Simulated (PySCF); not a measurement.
Al2(mu-F)2(Cl)4 (Al₂Cl₄F₂), SMILES [F][Al]([Cl])[Cl].[F][Al]([Cl])[Cl] (of the two monomers; the molecule is their bridged dimer), neutral, multiplicity 1.

The structure is a stationary point at B3LYP-D3(BJ)/def2-SVP. The isomer is the one that the SMILES or the coordinates give; other isomers of the formula were not compared.

Two levels are set side by side: PBE/def2-TZVP (PySCF) and HF/def2-TZVP (PySCF). Same geometry, gas phase. Differences are taken from unrounded values.

```
quantity                         HF    PBE  PBE minus HF
---------------------------  ------  -----  ------------
orbital gap (eV)              15.21   6.21         -9.00
highest occupied level (eV)  -12.96  -8.19          4.78
lowest empty level (eV)        2.24  -1.97         -4.22
```

PBE's occupied levels lie high since its potential decays too fast outside the molecule; exact exchange lowers them and widens the gap. Differences between two approximate levels are no errors against the true value.

Rough cost on one machine, each run with all the roots and properties that it gave: HF against PBE about 1/4.
